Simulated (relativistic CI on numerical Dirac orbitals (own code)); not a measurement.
Slater and spin-orbit integrals, U64+

Method of calculation: Dirac-Coulomb-Breit CI, separate exchange-only KLI orbitals for each configuration, model QED, unscaled Slater integrals (own radial code, finite nucleus).

Slater integrals F^k, G^k are unscaled and averaged over j, outside the closed core [Ne]; ζ comes from projecting the Hamiltonian with its Breit term on Σ l·s of the shell.

- 3s2.3p6.3d9.4s: ζ(3d) = 608120, G^2(3d,4s) = 85653 cm⁻¹; <r>(3d) = 0.1329, <r^2>(3d) = 0.02052, <r>(4s) = 0.2818, <r^2>(4s) = 0.08968 (bohr units).
- 3s2.3p6.3d9.4p: ζ(3d) = 608220, F^2(3d,4p) = 256410, G^1(3d,4p) = 81994, G^3(3d,4p) = 83765, ζ(4p) = 1.7699e+06 cm⁻¹; <r>(3d) = 0.1329, <r^2>(3d) = 0.02052, <r>(4p) = 0.2913, <r^2>(4p) = 0.09656 (bohr units).
- 3s2.3p6.3d9.4d: ζ(3d) = 608040, F^2(3d,4d) = 274790, F^4(3d,4d) = 141630, G^0(3d,4d) = 85083, G^2(3d,4d) = 111080, G^4(3d,4d) = 88520, ζ(4d) = 218420 cm⁻¹; <r>(3d) = 0.133, <r^2>(3d) = 0.02053, <r>(4d) = 0.287, <r^2>(4d) = 0.09444 (bohr units).

Averages of the first 10 configurations, taken without configuration mixing, which lowers the lowest level and can move excited configurations by several eV; other configurations of the list can lie among them:

```
    Configuration  Parity  States  Average energy above the lowest level (eV)
     3s2.3p6.3d10    even       1                                         0.4
   3s2.3p6.3d9.4s    even      20                                      2767.2
   3s2.3p6.3d9.4p     odd      60                                      3131.3
   3s2.3p6.3d9.4d    even     100                                      3489.1
  3s2.3p5.3d10.4s     odd      12                                      3711.4
   3s2.3p6.3d9.4f     odd     140                                      3742.8
  3s2.3p5.3d10.4p    even      36                                      4075.8
  3s2.3p6.3d8.4s2    even      45                                      5583.0
  3s2.3p5.3d10.4d     odd      60                                      4432.7
3s2.3p6.3d8.4s.4p     odd     540                                      5938.5
```

The run behind this took 2.2 s of wall time on one thread (processor not recorded).
